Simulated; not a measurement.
Results of a calculation; reference values are marked as such.
Polarisability of neutral dubnium, [Rn] 5f14 6d3 7s2, at imaginary frequency. Level of theory: scalar-relativistic Kohn-Sham, exchange-only LDA, spin-polarised, spherical densities, finite nucleus; open shells are filled with parallel spins first (spin-orbit coupling, left out, can overturn this in heavy ions); Fermi nuclear charge, rms radius 5.96 fm (estimated from 0.836 A^(1/3) + 0.57 fm) (a radial shooting solver on a logarithmic mesh with Libxc functionals). Response by self-consistent Sternheimer equations with the Hartree and adiabatic exchange-only LDA kernel, the relativistic mass of each level held fixed and spin-orbit coupling left out.

w (hartree)  alpha1(iw) (bohr^3)
0.00266                    85.14
0.0143                     84.08
0.0360                     79.21
0.0697                     69.42
0.118                      56.92
0.186                      43.60
0.280                      31.17
0.413                      21.04
0.605                      13.63
0.892                      8.553
1.35                       5.181
2.12                       2.945
3.59                       1.481
6.94                      0.5776
17.5                      0.1298

Static values: alpha1 = 85.18 bohr^3 (12.62 angstrom^3; uncoupled 180.4). C6 = 1095, triple-dipole C9 = 61140 atomic units. One-pole (London) frequency 4 C6 / (3 alpha1^2) = 0.201 hartree, against 0.102 for minus the highest occupied eigenvalue. Recommended static value: 42 bohr^3 (Schwerdtfeger and Nagle, 2023 table).

Timing: the calculation behind this needed 6.5 s on one thread (processor not recorded).
